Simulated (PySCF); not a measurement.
**Structure and norm of the vector part βᵢ = ⅓ Σⱼ (βᵢⱼⱼ + βⱼᵢⱼ + βⱼⱼᵢ) of the static first hyperpolarisability**

Computed with PySCF, quadratic response CAM-B3LYP/aug-cc-pVDZ first hyperpolarisability, Taylor convention, gas phase. Geometry: PBE0-D3(BJ)/def2-SVP.

Each molecule in one low-energy conformer.

**Question.** How does the norm of the vector part βᵢ = ⅓ Σⱼ (βᵢⱼⱼ + βⱼᵢⱼ + βⱼⱼᵢ) of the static first hyperpolarisability change along this series?
- N#Cc1ccc(C=O)cc1 (H on C replaced by CN)
- CSc1ccc(C=O)cc1 (H on C replaced by SCH3)
- Cc1ccc(C=O)cc1 (H on C replaced by CH3)

**Answer.** 
| molecule | static β vector norm (au) | static β HRS (au) | S1 (eV) |
| --- | --- | --- | --- |
| N#Cc1ccc(C=O)cc1 | 366 | 148 | 3.73 |
| CSc1ccc(C=O)cc1 | 1396 | 608 | 3.90 |
| Cc1ccc(C=O)cc1 | 437 | 193 | 3.90 |

The norm of the vector part βᵢ = ⅓ Σⱼ (βᵢⱼⱼ + βⱼᵢⱼ + βⱼⱼᵢ) of the static first hyperpolarisability is lowest for N#Cc1ccc(C=O)cc1 and highest for CSc1ccc(C=O)cc1.

Timing: 3 timed runs behind this (inputs of 15 to 18 atoms) needed 46 to 85 s of wall time each, on one thread of AMD EPYC 9R14 or Intel Xeon Platinum 8488C. The hosts were shared with other jobs, which can slow a run.
